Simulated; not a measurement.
Values are calculated unless marked as measured or tabulated.
Ionisation of the uranium ion U+, [Rn] 5f3 7s2, to U2+, [Rn] 5f4, under several functionals. Dirac Kohn-Sham, spin-unpolarised, spherical densities, finite nucleus; open shells fill j = l - 1/2 first; a radial shooting solver on a logarithmic mesh with Libxc functionals.

\begin{tabular}{lrrrrrr}
functional & E(U+) (hartree) & Exc (hartree) & IE (eV) & -e(HOMO) (eV) & <r> HOMO (bohr) & IE error (eV) \\ \hline
LDA (Slater exchange, VWN5 correlation) & -28050.7121 & -464.0680 & 12.212 & 10.109 & 3.676 & +0.612 \\
PBEsol & -28057.8287 & -471.2387 & 11.855 & 9.932 & 3.688 & +0.255 \\
revPBE & -28065.2224 & -478.6984 & 11.733 & 9.808 & 3.710 & +0.133 \\
HCTH/407 & -28079.1810 & -493.0871 & 11.487 & 9.847 & 3.731 & -0.113 \\
RPBE & -28065.4256 & -478.9031 & 11.757 & 9.784 & 3.719 & +0.157 \\
\end{tabular}

NIST Atomic Spectra Database: 11.6 eV (measured). Closest: HCTH/407. The Delta-SCF values span 0.72 eV, the total energies 28.47 hartree. The highest occupied level is 7s1/2. Spin polarisation and multiplet splitting are left out, so open shells lie too high by an amount that depends on their filling.

Beside tabulated values, note that spin-unpolarised runs miss the spin-polarisation part of the exchange energy of open shells.

Run times: 10 timed runs behind this took 0.25 to 0.27 s of wall time each (median 0.27 s), on one thread of Arm Neoverse N1. The hosts were shared, so the times are rough.
